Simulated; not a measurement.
Values are calculated unless marked as measured or tabulated.
All-electron atom: the neon ion Ne5+ in [He] 2s2 2p1. Level of theory: non-relativistic Kohn-Sham, LDA (Slater exchange, VWN5 correlation), spin-polarised, spherical densities, point nucleus; open shells are filled with parallel spins first (a radial shooting solver on a logarithmic mesh with Libxc functionals).

Normalised radial functions P(r) = r R(r), r in bohr:

```
   r/bohr * 2s down, o 2p up, + 3s up (the largest magnitude, 1.21, reaches the edge; | marks zero, & curves that meet)
 0.006275                             o+*
 0.007851                             o+ *
 0.009822                             o +*
  0.01239                             o + *
   0.0155                             o +  *
  0.01939                             o  +  *
  0.02426                             o   +  *
  0.03035                             |o  +    *
  0.03796                             |o   +    *
  0.04788                             | o  +     *
   0.0599                             | o   +     *
  0.07494                             |   o +      *
  0.09375                             |    o+      *
   0.1173                             |    + o   *
   0.1467                             |   +    *o
   0.1851                             | + *        o
   0.2315                           & |                o
   0.2896                   *    +    |                    o
   0.3624            *        +       |                       o
   0.4533      *           +          |                         o
   0.5672  *                +         |                         o
   0.7096  *                   +      |                       o
   0.8948       *                     +                  o
    1.119              *              |        +   o
    1.401                    *        |       o       +
    1.752                         *   |  o               +
    2.192                            *|o              +
    2.743                             &         +
    3.459                             &    +
    4.327                             & +
    5.413                             &
```

2s down: eigenvalue -157.80 eV, 1 radial node at r = 0.216 bohr, <r> = 0.742 bohr, 90 % of the charge inside 1.15 bohr. 2p up: eigenvalue -142.35 eV, 0 radial nodes, <r> = 0.663 bohr, 90 % of the charge inside 1.08 bohr. 3s up (empty): eigenvalue -56.107 eV, 2 radial nodes at r = 0.209, 0.886 bohr, <r> = 1.88 bohr, 90 % of the charge inside 2.74 bohr.

The run behind this took 0.08 s of wall time on one thread (processor not recorded).
